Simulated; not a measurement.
The bohrium ion Bh4+, configuration [Rn] 5f14 6d2.75 7p0.25 (fractional occupations, a model configuration). Calculated with a radial shooting solver on a logarithmic mesh with Libxc functionals: Dirac Kohn-Sham, SOGGA, spin-unpolarised, spherical densities, point nucleus; open shells fill j = l - 1/2 first.

X-ray form factor f0, the Fourier transform of the density (f0(0) = 103):

sin(theta)/lambda (1/angstrom),f0 (electrons)
0.05,102.138
0.1,99.702
0.15,96.067
0.2,91.687
0.25,86.967
0.3,82.209
0.4,73.272
0.5,65.577
0.6,59.160
0.8,49.366
1,42.351
1.25,35.921
1.5,30.923
2,23.091

The run behind this needed 0.28 s on one thread (processor not recorded).
